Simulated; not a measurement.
The numbers below are computed, except where a source is named.
Ac4+, 85 electrons, occupied as [Hg] 6p5 (the NIST ground configuration). Level of theory: scalar-relativistic Kohn-Sham, LDA (Slater exchange, Perdew-Wang correlation), spin-polarised, spherical densities, finite nucleus; open shells are filled with parallel spins first (spin-orbit coupling, left out, can overturn this in heavy ions); Fermi nuclear charge, rms radius 5.6697 fm (a radial shooting solver on a logarithmic mesh with Libxc functionals).

Normalised radial functions P(r) = r R(r), r in bohr:

r	6s down
0.0008791	0.0543
0.001182	0.0658
0.001576	0.0785
0.002119	0.0923
0.002849	0.1061
0.003831	0.1177
0.00511	0.1239
0.00687	0.1204
0.009236	0.1010
0.01232	0.0612
0.01656	-0.0036
0.02227	-0.0856
0.0297	-0.1593
0.03993	-0.1865
0.05368	-0.1178
0.07218	0.0524
0.09627	0.2264
0.1294	0.2373
0.174	-0.0181
0.2321	-0.3233
0.312	-0.2856
0.4195	0.1854
0.5595	0.5394
0.7523	0.2450
1.011	-0.5020
1.36	-0.9592
1.814	-0.8165
2.438	-0.3951
3.278	-0.1050
4.373	-0.0143
5.879	-0.0007

6s down: eigenvalue -74.188 eV, 5 radial nodes at r = 0.0163, 0.0667, 0.171, 0.379, 0.834 bohr, <r> = 1.56 bohr, 90 % of the charge inside 2.21 bohr.

Timing: the calculation behind this needed 0.36 s of wall time on one thread (processor not recorded).
